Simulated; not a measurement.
Program: an electronic-structure code. Geometries: PBE0-D4/def2-TZVP. ΔE: electronic, gas phase. CCSD(T)/CBS adds triple-zeta CCSD(T) − MP2 to the extrapolated MP2 energy (def2 sets, frozen cores). This one scheme is used for every species. Functionals use def2-TZVPP. B3LYP here is the variant with VWN-RPA as its local correlation; programs differ in this. HSE06 is defined as in plane-wave codes. For Se, Ti outer-core shells are correlated without core-valence functions, which leaves a few kJ/mol of doubt a bond. Scalar relativity is left out up to krypton. Each species was taken in one conformer, which may not be the lowest.

Consider the ligand exchange at a Ti–N bond: `C[N](C)[Ti]([NH2])([F])[N](C)C` + `C[SeH]` → `C[Se][Ti]([F])([N](C)C)[N](C)C` + NH₃.

`C[N](C)[Ti]([NH2])([F])[N](C)C`:

```xyz
23

C    -1.738    1.105    0.730
N    -0.944   -0.028    1.116
C    -1.353   -0.616    2.370
Ti    0.563   -0.824    0.332
N    -0.030   -2.465   -0.404
F     1.895   -1.028    1.524
N     1.070    0.312   -1.072
C     1.811    1.488   -0.683
C     0.875    0.201   -2.492
H    -2.794    0.827    0.598
H    -1.705    1.899    1.491
H    -1.376    1.517   -0.212
H    -0.710   -1.461    2.636
H    -2.386   -0.991    2.320
H    -1.299    0.110    3.195
H    -0.987   -2.778   -0.464
H     0.594   -3.229   -0.631
H     2.807    1.510   -1.146
H     1.954    1.521    0.402
H     1.285    2.409   -0.975
H     0.336   -0.717   -2.726
H     1.835    0.187   -3.028
H     0.298    1.051   -2.883
```

`C[SeH]`:

Cartesian coordinates in Å:
```
C -0.311 0.077 0.442
Se 1.327 -0.385 -0.506
H -0.592 1.108 0.239
H -0.085 -0.033 1.502
H -1.114 -0.604 0.173
H 0.776 -0.164 -1.849
```

`C[Se][Ti]([F])([N](C)C)[N](C)C`:

Cartesian coordinates in Å:
```
C -3.185 -0.316 1.250
Se -2.237 1.064 0.221
Ti 0.038 0.311 0.690
F 0.397 0.310 2.437
N 1.001 1.577 -0.280
C 1.240 2.837 0.388
C 1.532 1.525 -1.615
N 0.210 -1.404 -0.035
C -0.208 -1.746 -1.371
C 0.733 -2.526 0.708
H -2.928 -0.241 2.305
H -2.933 -1.305 0.871
H -4.252 -0.141 1.125
H 2.315 3.043 0.476
H 0.817 2.830 1.397
H 0.775 3.667 -0.159
H 2.620 1.679 -1.613
H 1.330 0.558 -2.075
H 1.087 2.305 -2.247
H -0.958 -2.549 -1.356
H 0.639 -2.093 -1.979
H -0.662 -0.885 -1.867
H 1.017 -2.224 1.719
H -0.011 -3.330 0.789
H 1.622 -2.946 0.218
```

NH₃:

Cartesian coordinates in Å:
```
N -0.163 -0.159 -0.166
H 0.489 -0.719 0.371
H 0.384 0.502 -0.702
H -0.710 0.376 0.497
```

(1) Is it downhill or uphill in electronic energy at CCSD(T)/CBS, and by how much? (An estimate is asked.)

(2) What do these levels give: B3LYP-D4, r2SCAN0-D4, BHLYP-D4, r2SCAN, HSE06, CCSD(T)/def2-SVP? (Estimate.)

Largest T1 diagnostic among the species: 0.022, so the coupled-cluster value is less sure than usual.

## Answers

(1) Computed: Downhill: ΔE = -57.3 kJ/mol.

(2) The calculation gave: B3LYP-D4 -50.4, r2SCAN0-D4 -51.8, BHLYP-D4 -49.5, r2SCAN -50.5, HSE06 -47.9, CCSD(T)/def2-SVP -51.7 kJ/mol.

The D4 term adds −11.2 kJ/mol with B3LYP and −6.8 kJ/mol with PBE0; it sums over pairs of atoms, weighted by their polarisabilities, and B3LYP, whose exchange is more repulsive, gets the larger term. In def2-TZVPP, CCSD(T) changes the Hartree–Fock value by −25.8 kJ/mol (the triples alone add −9.4 kJ/mol) and MP2 changes it by −42.2 kJ/mol. At CCSD(T), def2-SVP lies +5.6 kJ/mol from the extrapolated value and def2-TZVPP +3.2 kJ/mol.

Wall-clock times of runs on species here (4 to 25 atoms): BHLYP-D4/def2-TZVPP single point (4 runs), 0.97 to 2.6 s each on 2 to 11 threads, plus one NVIDIA H100 GPU for 2 of the runs; PBE0-D4/def2-TZVPP single point (4 runs), 0.46 to 3.4 s each on 2 to 11 threads, plus one NVIDIA H100 GPU for 2 of the runs; B3LYP-D4/def2-TZVPP single point (4 runs), 0.83 to 3.5 s each on 2 to 11 threads, plus one NVIDIA H100 GPU for 2 of the runs; r2SCAN0-D4/def2-TZVPP single point (4 runs), 0.86 to 3 s each on 2 to 11 threads, plus one NVIDIA H100 GPU for 2 of the runs; PBE0-D4/def2-TZVP vibrational analysis (2 runs), 7.5 to 43 s each on 2 threads; CCSD(T)/def2-TZVPP single point (4 runs), 1.6 to 87 s each on 2 to 11 threads, plus one NVIDIA H100 GPU for 2 of the runs. The processor was AMD EPYC 7R13 (where recorded). Some hosts and some GPUs were shared with other jobs. The program was a development build.
